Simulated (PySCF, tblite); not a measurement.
Isomers of C5H9NSi. Calculated harmonic vibrations of the isolated species, GFN2-xTB (tblite), most abundant isotopes, no scaling. Errors from tens to a few hundred cm⁻¹ against measured bands are possible. Modes of hydrogen on silicon can be 10 to 20 % off. One conformer each.

Electronic energies: PBE0-D3(BJ)/def2-SVP at its own geometries (PySCF, gas phase).

| SMILES | electronic energy, lowest = 0 (kJ/mol) |
| --- | --- |
| C#C[C@H]1CN[SiH2]C1 | 165.3 |
| N#C[C@@H]1CCC[SiH2]1 | 40.6 |
| C#C[Si@H](N)CC=C | 176.3 |
| C#C[C@@H]1C[C@@H]1[SiH2]N | 221.1 |
| Cc1ccn([SiH3])c1 | 0.0 |

How do GFN2-xTB zero-point energies change the relative energies?

```tsv
SMILES	ZPE (kJ/mol)	of it from modes above 1550 cm⁻¹	electronic (kJ/mol)	with ZPE, lowest = 0 (kJ/mol)	lowest mode (cm⁻¹)	rings
Cc1ccn([SiH3])c1	319.5	161.2	0.0	0.0	12i	1
N#C[C@@H]1CCC[SiH2]1	329.7	166.2	40.6	50.8	71	1
C#C[C@H]1CN[SiH2]C1	324.3	169.5	165.3	170.2	89	1
C#C[Si@H](N)CC=C	318.8	189.3	176.3	175.7	39	0
C#C[C@@H]1C[C@@H]1[SiH2]N	318.0	175.2	221.1	219.6	28	1
```

The zero-point energies span 11.7 kJ/mol, from `C#C[C@@H]1C[C@@H]1[SiH2]N` to `N#C[C@@H]1CCC[SiH2]1`. Slightly imaginary modes are left out of the zero-point energy: `Cc1ccn([SiH3])c1` 12.2i cm⁻¹. The order is unchanged.

And how do the electronic energies of GFN2-xTB itself compare?

`Cc1ccn([SiH3])c1` 0.0; `N#C[C@@H]1CCC[SiH2]1` 170.5; `C#C[C@H]1CN[SiH2]C1` 208.2; `C#C[Si@H](N)CC=C` 345.9; `C#C[C@@H]1C[C@@H]1[SiH2]N` 292.0 kJ/mol, lowest = 0. Against the energies above, taken from the same isomer `Cc1ccn([SiH3])c1`, the largest difference is 169.6 kJ/mol. The two levels were optimised apart and needn't hold the same conformer.

What do entropy and thermal enthalpy add at 298.15 K and 1 bar (rigid rotor, harmonic oscillator, one conformer each)?

| SMILES | point group | symmetry number | S (J/(mol K)) | H − H(0) (kJ/mol) | ZPE + H − H(0) − TS (kJ/mol) |
| --- | --- | --- | --- | --- | --- |
| N#C[C@@H]1CCC[SiH2]1 | C1 | 1 | 359.2 | 22.80 | 245.4 |
| C#C[C@H]1CN[SiH2]C1 | C1 | 1 | 364.9 | 24.03 | 239.6 |
| C#C[Si@H](N)CC=C | C1 | 1 | 413.0 | 29.43 | 225.1 |
| C#C[C@@H]1C[C@@H]1[SiH2]N | C1 | 1 | 392.8 | 26.83 | 227.7 |

Not tabulated: `Cc1ccn([SiH3])c1` (lowest mode only 12i cm⁻¹).

Wall time of the runs with 16 atoms in the input: PBE0-D3(BJ)/def2-SVP geometry optimisation in PySCF (5 runs), 84 s to 2.7 min each. They ran on one thread of Arm Neoverse N1 or Arm Neoverse V1. The times give a sense of scale. The hosts were shared with other jobs.
